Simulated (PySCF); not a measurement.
Compound: C₆H₉OSi (doublet state).
SMILES with atom numbers: `[CH:1]#[C:2][C:3]([SiH3:4])[C@H:5]([CH3:6])[CH:7]=[O:8]` (hydrogens: H9 on C1; H10, H11, H12 on Si4; H13 on C5; H14, H15, H16 on C6; H17 on C7)

Structure used (GFN2-xTB), in Å, numbered top down from 1:
```
atom  x, y, z in Å
C1     1.198    2.406    0.439
C2     0.873    1.279    0.126
C3     0.541    0.005   -0.257
Si4    1.867   -1.243   -0.722
C5    -0.878   -0.444   -0.149
C6    -1.930    0.621   -0.415
C7    -0.750   -0.818    1.310
O8    -0.451   -1.910    1.722
H9     1.486    3.377    0.713
H10    1.398   -1.909   -1.942
H11    3.096   -0.490   -0.967
H12    2.050   -2.221    0.347
H13   -1.047   -1.340   -0.750
H14   -2.925    0.228   -0.215
H15   -1.883    0.938   -1.454
H16   -1.762    1.490    0.217
H17   -0.891    0.043    1.988
```

The hyperfine couplings belong to this conformer and change with its torsions.

Method: PySCF 2.14.0, UKS B3LYP, pcH-1 on C H O Si, non-relativistic, mean-field spin-orbit, GIAO. Geometry: GFN2-xTB, one conformer, isolated molecule. The geometry wasn't refined by DFT: couplings that depend on bond lengths, twists or pyramidal angles can differ widely from those at the functional's own minimum. The SCF solution wasn't tested for stability.

The isotropic 1H couplings, averaged over equivalent nuclei, are -38.2, +22.4, +17.5, +4.4, -0.3 MHz. Assign them to H9; H10/H11/H12; H13; H14/H15/H16; H17.

```tsv
site	a_iso (MHz)	ρ(0) (bohr⁻³)	position	distance from C3 (Å)	bound to	spin population there	largest |T| (MHz)
H9	-38.2	-0.0085	1 bond from C1	3.63	C1	+0.50	19.7
H10/H11/H12	+22.4	+0.0050	2 bonds from C3	2.72	Si4	-0.03	3.6
H13	+17.5	+0.0039	2 bonds from C3	2.14	C5	-0.04	5.3
H14/H15/H16	-0.3	-0.0001	3 bonds from C3	3.04	C6	+0.01	3.1
H17	+4.4	+0.0010	3 bonds from C3	2.66	C7	+0.01	4.7
```

ρ(0) is the spin density at the nucleus and T the dipolar tensor; a_iso includes a spin–orbit part; entries for several nuclei are means. The largest Mulliken spin populations are on C3 (+0.67), C1 (+0.50), C2 (-0.24) and O8 (+0.09). The positive populations add up to 1.33 and the negative ones to -0.33, together 2S = 1. The angles at C3 add up to 359.6°, so it is planar. Main spin sites, with 60 % or more of the largest population: C1, C3; positions count bonds from the nearest.

Nuclei that the bonding pattern makes equivalent are averaged, as if the motion that swaps them (rotation, inversion, ring flip) were fast. The three 1H nuclei of mean +22.4 MHz run from 1.5 to 44.0 MHz in the frozen geometry.

Run time: the PySCF run behind this (17 atoms in its input) took 1.9 min on one thread of Arm Neoverse V1, with a peak memory of 1.1 GiB. The host was shared with other jobs.
